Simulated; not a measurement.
Ca III, 18 electrons, occupied as [Ne] 3s1 3p6 4s1 (not the ground configuration). All-electron calculation, Dirac Kohn-Sham, PBE, spin-unpolarised, spherical densities, finite nucleus; Fermi nuclear charge, rms radius 3.4776 fm. Program: a radial shooting solver on a logarithmic mesh with Libxc functionals.

Normalised radial functions P(r) = r R(r) (large component), r in bohr:

```
   r/bohr * 2p1/2, o 2p3/2, + 3d3/2 (the largest magnitude, 1.7, reaches the edge; | marks zero, & curves that meet)
 0.004242 &
 0.004821 &
  0.00548 &
 0.006278 &
 0.007135 &
 0.008175 +&
 0.009291 +&
  0.01064 +&
   0.0121 +&
  0.01375 +&
  0.01575 + &
   0.0179 + &
  0.02051 +  &
  0.02331 +   &
   0.0265 +   o*
  0.03036 +     &
   0.0345 +      &
  0.03953 +        &
  0.04493 +          &
  0.05106 +            &
   0.0585 +               &
  0.06649 +                  &
  0.07617 +                      &
  0.08658 |+                         &
  0.09919 |+                             o*
   0.1127 |+                                  &
   0.1281 |+                                      o*
   0.1468 | +                                          &
   0.1668 | +                                              &
   0.1911 |  +                                                &
   0.2172 |   +                                                 &
   0.2469 |    +                                                 &
   0.2829 |      +                                              &
   0.3215 |        +                                         &
   0.3683 |          +                                   &
   0.4186 |            +                           *o
   0.4796 |              +                   &
   0.5451 |                +          &
   0.6196 |                   +&
   0.7098 |              &      +
   0.8068 |         &             +
   0.9243 |     &                  +
    1.051 |  &                      +
    1.194 | &                       +
    1.368 |&                       +
    1.555 &                      +
    1.781 &                    +
    2.024 &                 +
    2.301 &              +
    2.636 &           +
    2.996 &        +
    3.432 &     +
    3.901 &   +
    4.469 & +
     5.08 &+
    5.773 &+
    6.615 &
    7.518 &
    8.613 &
    9.789 &
```

2p1/2: eigenvalue -363.82 eV, 0 radial nodes, <r> = 0.326 bohr, 90 % of the charge inside 0.538 bohr. 2p3/2: eigenvalue -360.13 eV, 0 radial nodes, <r> = 0.328 bohr, 90 % of the charge inside 0.541 bohr. 3d3/2 (empty): eigenvalue -22.220 eV, 0 radial nodes, <r> = 1.51 bohr, 90 % of the charge inside 2.49 bohr.

The run behind this took 0.08 s of wall time on one thread of Arm Neoverse V2. The host was shared, so the time is rough.
